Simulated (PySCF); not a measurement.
H$_{2}$OSi, charge -1, doublet, at a GFN2-xTB geometry (a state made from the parent by changing its charge; the spin is typed, not shown lowest) (a gas-phase anion, which may not be bound at this level).

PySCF was given this input:
```python
from pyscf import gto, scf, mcscf, mrpt
import numpy

mol = gto.Mole()
mol.atom = '''
    Si    0.07091324   -0.44269386    0.00090678
    O    -0.17484631    1.09152232   -0.00223580
    H    -0.99489296   -1.45914907   -0.01332660
    H     1.40087804   -1.07531549    0.01851802
'''
mol.basis = '6-31g*'
mol.charge = -1
mol.spin = 1
mol.verbose = 3
mol.build()

mf = scf.ROHF(mol)
mf.kernel()
mc = mcscf.CASCI(mf, 5, 5)
mc.fix_spin_(ss=0.75)
mc.kernel()
occ = numpy.linalg.eigvalsh(mc.fcisolver.make_rdm1(mc.ci, mc.ncas, mc.nelecas))[::-1]
ss = mc.fcisolver.spin_square(mc.ci, mc.ncas, mc.nelecas)[0]
print('natural occupations', occ.round(4), ' <S^2>', round(ss, 4))
e2 = mrpt.NEVPT(mc).kernel()
print('E(NEVPT2) = %.10f' % (mc.e_tot + e2))
```

**Question.** What does this run give for the NEVPT2 correction, SCF-reference Mulliken (on the basis functions themselves) charges in atom order, number of basis functions, nuclear repulsion energy?

**Answer.** 
| Item | Value |
|---|---|
| NEVPT2 correction | -0.2731 Eh |
| SCF-reference Mulliken (on the basis functions themselves) charges in atom order | Si1 0.29, O2 -0.90, H3 -0.20, H4 -0.20 |
| number of basis functions | 36 |
| nuclear repulsion energy | 51.5825 Eh |

A gas-phase anion may not be bound at this level; its values then depend on the basis.

These values belong to the state on which the SCF converged, which isn't shown to be the lowest.
